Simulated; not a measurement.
Neutral copernicium, configuration [Rn] 5f14 6d10 7s1 6f1 (a chosen configuration; the ground configuration is not known). All-electron calculation, Dirac Kohn-Sham, PBEsol, spin-unpolarised, spherical densities, point nucleus; open shells are shared between the two j in proportion to 2j + 1. Program: a radial shooting solver on a logarithmic mesh with Libxc functionals.

Normalised radial functions P(r) = r R(r) (large component), r in bohr:

```
   r/bohr * 6d3/2 (the largest magnitude, 0.891, reaches the edge; | marks zero)
 0.001981                             *
 0.002381                             *
 0.002862                             *
  0.00344                             *
 0.004135                             *
 0.004971                             *
 0.006023                             *
 0.007239                             *
 0.008702                             *
  0.01046                             *
  0.01257                             |*
  0.01523                             |*
  0.01831                             |*
  0.02201                             | *
  0.02646                             |  *
   0.0318                             |   *
  0.03853                             |    *
  0.04632                             |     *
  0.05568                             |      *
  0.06692                             |      *
  0.08044                             |     *
  0.09747                             |  *
   0.1172                             *
   0.1408                        *    |
   0.1693                     *       |
   0.2035                    *        |
   0.2446                       *     |
   0.2963                             *
   0.3562                             |       *
   0.4282                             |            *
   0.5147                             |            *
   0.6186                             |     *
   0.7496                        *    |
    0.901             *               |
    1.083     *                       |
    1.302  *                          |
    1.565   *                         |
    1.896        *                    |
    2.279             *               |
     2.74                   *         |
    3.293                       *     |
    3.958                          *  |
    4.796                            *|
    5.765                             *
    6.929                             *
    8.329                             *
    10.01                             *
    12.03                             *
    14.58                             *
    17.53                             *
    21.07                             *
    25.32                             *
    30.44                             *
    36.88                             *
    44.34                             *
    53.29                             *
```

6d3/2: eigenvalue -17.573 eV, 3 radial nodes at r = 0.115, 0.295, 0.692 bohr, <r> = 1.63 bohr, 90 % of the charge inside 2.46 bohr.

Timing: the run behind this took 0.3 s of wall time on one thread (processor not recorded).
